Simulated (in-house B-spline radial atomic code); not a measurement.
The outermost shell (largest non-relativistic mean radius) with and without relativity; Dirac values are averaged over j. Computed with an all-electron radial atomic-structure program (B-spline basis): non-relativistic Hartree-Fock and Dirac-Hartree-Fock, averages of the configuration (point nuclei without relativity, finite nuclei with it).

For ions that NIST doesn't list, the configuration is carried over from the isoelectronic series.

```json
{"ion": "Ni2+", "configuration": "[Ar] 3d8", "outermost shell": "3d", "radius non-relativistic (bohr)": "0.94582", "radius Dirac (bohr)": "0.95012", "radius change (%)": "0.45466", "level non-relativistic (eV)": "-38.322", "level Dirac (eV)": "-38.031", "spin-orbit splitting (eV)": "0.27476"}
{"ion": "Zr2+", "configuration": "[Kr] 4d2", "outermost shell": "4d", "radius non-relativistic (bohr)": "1.9815", "radius Dirac (bohr)": "2.0066", "radius change (%)": "1.2649", "level non-relativistic (eV)": "-22.416", "level Dirac (eV)": "-22.056", "spin-orbit splitting (eV)": "0.12018"}
{"ion": "Sm2+", "configuration": "[Xe] 4f6", "outermost shell": "5p", "radius non-relativistic (bohr)": "1.706", "radius Dirac (bohr)": "1.6627", "radius change (%)": "-2.5373", "level non-relativistic (eV)": "-41.006", "level Dirac (eV)": "-42.182", "spin-orbit splitting (eV)": "3.7923"}
{"ion": "Ac2+", "configuration": "[Rn] 7s1", "outermost shell": "7s", "radius non-relativistic (bohr)": "4.2264", "radius Dirac (bohr)": "3.8486", "radius change (%)": "-8.9403", "level non-relativistic (eV)": "-15.155", "level Dirac (eV)": "-16.677", "spin-orbit splitting (eV)": "-"}
{"ion": "Th2+", "configuration": "[Rn] 5f1 6d1", "outermost shell": "6d", "radius non-relativistic (bohr)": "2.7832", "radius Dirac (bohr)": "2.9299", "radius change (%)": "5.2708", "level non-relativistic (eV)": "-18.012", "level Dirac (eV)": "-16.791", "spin-orbit splitting (eV)": "0.34615"}
{"ion": "Es2+", "configuration": "[Rn] 5f11", "outermost shell": "6p", "radius non-relativistic (bohr)": "1.7511", "radius Dirac (bohr)": "1.6098", "radius change (%)": "-8.0697", "level non-relativistic (eV)": "-41.071", "level Dirac (eV)": "-46.686", "spin-orbit splitting (eV)": "15.402"}
{"ion": "Cn2+", "configuration": "[Rn] 5f14 6d9 7s1", "outermost shell": "7s", "radius non-relativistic (bohr)": "2.9597", "radius Dirac (bohr)": "2.2547", "radius change (%)": "-23.82", "level non-relativistic (eV)": "-22.023", "level Dirac (eV)": "-31.347", "spin-orbit splitting (eV)": "-"}
{"ion": "Ts2+", "configuration": "[Rn] 5f14 6d10 7s2 7p3", "outermost shell": "7p", "radius non-relativistic (bohr)": "2.7152", "radius Dirac (bohr)": "2.5152", "radius change (%)": "-7.3691", "level non-relativistic (eV)": "-24.488", "level Dirac (eV)": "-26.578", "spin-orbit splitting (eV)": "10.8"}
{"ion": "Og2+", "configuration": "[Rn] 5f14 6d10 7s2 7p4", "outermost shell": "7p", "radius non-relativistic (bohr)": "2.5942", "radius Dirac (bohr)": "2.407", "radius change (%)": "-7.2168", "level non-relativistic (eV)": "-26.249", "level Dirac (eV)": "-28.607", "spin-orbit splitting (eV)": "12.707"}
```

Run times: 18 timed runs behind this took 0.05 to 2.4 s of wall time each (median 0.6 s), on one thread (processor not recorded).
